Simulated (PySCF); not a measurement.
Work out the structure from these simulated measurements.

Elements present: C, Cl, H and N. Monoisotopic mass: 136.9799 u.

| Quantity | Value |
| --- | --- |
| 13C NMR | chemical shifts (computed TMS as zero) by class: 122.2 (1 C), 86.2 (1 C), 44.4 (1 C), 15.8 (1 C) ppm [GIAO PBE0/pcSseg-1] |
| UV, strongest line | among the 8 lowest singlet transitions: S2 at 7.07 eV (175 nm, f = 0.021) [TDDFT PBE0/def2-SVPD] |
| NMR, other nuclei | isotropic shieldings of nuclei other than C and H, by class: -36 (1 N), 678 (2 Cl) ppm [GIAO PBE0/pcSseg-1] |
| Dipole | 3.28 D [PBE0/def2-SVPD] |
| 1H NMR | chemical shifts (computed TMS as zero) by class: 6.13 (1 H), 2.54 (2 H), 2.24 (2 H) ppm [GIAO PBE0/pcSseg-1] |
| Rotational structure | rotational constants A, B, C: 2.574, 1.059, 0.893 GHz [GFN2-xTB] |
| Polarisability | 78.2 au [PBE0/def2-SVPD] |
| UV, first state | lowest singlet excitation: 6.99 eV (177 nm, f = 0.002) [TDDFT PBE0/def2-SVPD] |

Electronic properties: PySCF, gas phase, density fitting. Levels stand in brackets. Geometry: GFN2-xTB, one conformer, isolated molecule. NMR values are class means; diastereotopic atoms form classes of their own.

Task: Which formula fits the mass and the elements?

Result: C4H5Cl2N (calculated 136.9799). No other formula that holds each of these elements comes within 0.0003 u with a fitting electron parity and a possible valence count.

Task: Propose a structure and show how it fits.

Result: Numbering: `[N:1]#[C:2][CH2:3][CH2:4][CH:5]([Cl:6])[Cl:7]`. Its formula, C4H5Cl2N, gives 2 degrees of unsaturation: 0 rings and 2 π bonds in the structure found. 4 carbons fall into 4 classes; from least to most shielded: nitrile carbon [C2] (122.2 ppm), CHCl2 carbon [C5] (86.2 ppm), chain CH2 carbon [C4] (44.4 ppm), sp3 carbon next to a nitrile [C3] (15.8 ppm). Hydrogen classes from least to most shielded: 1 H on a CHCl2 carbon, C5 (6.13 ppm), 2 H on an sp3 carbon next to a nitrile, C3 (2.54 ppm), 2 H on a chain CH2 carbon, C4 (2.24 ppm). The other shieldings belong to: -36 ppm, nitrile nitrogen [N1]; 678 ppm, alkyl chlorine [Cl6/Cl7]. The optimised geometry has point group C1 and is an asymmetric top. Structure: `N#CCCC(Cl)Cl`. The assignments are read from this structure; whether some other isomer fits the data as well wasn't checked. NMR values of atoms bound to several Cl lack the spin–orbit term that these neighbours bring.

The values belong to the conformer `[N:1]#[C:2][CH2:3][CH2:4][CH:5]([Cl:6])[Cl:7]`: C2–C3–C4–C5 -63°, C3–C4–C5–Cl6 -64°.

Wall time of the runs with 12 atoms in the input: PBE0/pcSseg-1 NMR shielding, 32 s; TDDFT PBE0/def2-SVPD, 55 s. They ran on one thread (processor not recorded). Each time covers all that its run computed.
